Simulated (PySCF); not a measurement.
In(Cl)3(NH3) (Cl₃H₃InN), SMILES N.[Cl][In]([Cl])[Cl] (of its parts, which are bonded in the computed structure), neutral, multiplicity 1. Atoms are numbered in the order given.

```xyz
8

In     0.0000     0.0000     0.0740
Cl     2.0308     1.1725     0.3891
Cl     0.0000    -2.3449     0.3891
Cl    -2.0308     1.1725     0.3891
N      0.0000     0.0000    -2.2408
H     -0.8311     0.4798    -2.5948
H      0.0000    -0.9597    -2.5948
H      0.8311     0.4798    -2.5948
```
Charge 0, spin multiplicity 1.

Coordinates come from a B3LYP-D3(BJ)/def2-SVP optimisation. The structure was generated by enumeration; whether it is a known compound was not checked. The def2 effective core potentials stand for the cores of In; spin–orbit coupling is left out.

Computed with PySCF with TDA-ωB97X/def2-SVPD.

Vertical excitations; the highest root listed may be one member of a degenerate set. Isolated molecule, no solvent. State labels are in the subgroup Cs.

```
state  symmetry  energy (eV)  λ (nm)      f                              main pairs
-----  --------  -----------  ------  -----  --------------------------------------
S1           A"         5.92     209  0.000                          HOMO→LUMO 91 %
S2           A'         6.10     203  0.002            HOMO−4→LUMO (degenerate set)
S3           A"         6.10     203  0.002            HOMO−3→LUMO (degenerate set)
S4           A'         6.16     201  0.099            HOMO−2→LUMO (degenerate set)
S5           A"         6.16     201  0.099            HOMO−1→LUMO (degenerate set)
S6           A'         6.32     196  0.077                        HOMO−5→LUMO 90 %
S7           A"         7.68     161  0.266            HOMO−7→LUMO (degenerate set)
S8           A'         7.68     161  0.266            HOMO−6→LUMO (degenerate set)
S9           A"         8.28     150  0.000      HOMO→LUMO+1 70 %, HOMO→LUMO+2 11 %
S10          A"         8.38     148  0.015  HOMO−1→LUMO+1 63 %, HOMO−1→LUMO+2 11 %
T1           A"         5.55     223      0                          HOMO→LUMO 88 %
T2           A'         5.59     222      0            HOMO−2→LUMO (degenerate set)
T3           A"         5.59     222      0            HOMO−1→LUMO (degenerate set)
T4           A'         5.76     215      0                        HOMO−4→LUMO 88 %
```
Triplets are in the Tamm–Dancoff approximation.
